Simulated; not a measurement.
`FCOB[SiH3]` + CH₄ → `CB[SiH3]` + `OCF`  (formal exchange of groups at a B–O bond)

Gas-phase electronic energies from the program, PBE0-D4/def2-TZVP geometries. CCSD(T)/CBS adds triple-zeta CCSD(T) − MP2 to the extrapolated MP2 energy (def2 sets, frozen cores). This one scheme is used for every species. One conformer a species, not always the lowest.

```
             level  ΔE (kJ/mol)
     HF/def2-TZVPP        129.0
CCSD(T)/def2-TZVPP        132.2
```

(1) What does CCSD(T)/CBS give? (Best estimate.)

(2) What do rigid-rotor, harmonic-oscillator terms from PBE0-D4/def2-TZVP frequencies (298.15 K, 1 bar) make of the CCSD(T)/CBS value? (An estimate is asked.)

Largest T1 diagnostic among the species: 0.014.

## Answers

(1) The program gave: +129.8 kJ/mol. The listed levels differ from it by -0.8, 2.4 kJ/mol.

(2) The calculation gave: ΔZPE = -1.5 kJ/mol, ΔH = +127.3 kJ/mol, ΔS = 34 J/(mol·K), ΔG = +117.3 kJ/mol. Modes under 50 cm⁻¹ make the entropy rough.

In def2-TZVPP, CCSD(T) changes the Hartree–Fock value by +3.2 kJ/mol (the triples alone add +2.2 kJ/mol) and MP2 changes it by +3.4 kJ/mol. At CCSD(T), def2-SVP lies +17.7 kJ/mol from the extrapolated value and def2-TZVPP +2.4 kJ/mol.

CCSD(T)/CBS has its own doubt, a few kJ/mol and more with outer-core shells, so smaller differences from it don't rank the levels.

Wall times of runs on species here (5 to 11 atoms): CCSD(T)/def2-SVP single point (4 runs), 0.2 to 7 s each; PBE0-D4/def2-TZVP vibrational analysis (4 runs), 1.7 s to 2.7 min each. They ran on 2 to 4 threads of virtual AMD Turin (where recorded). Some hosts were shared with other jobs. The program was a development build.
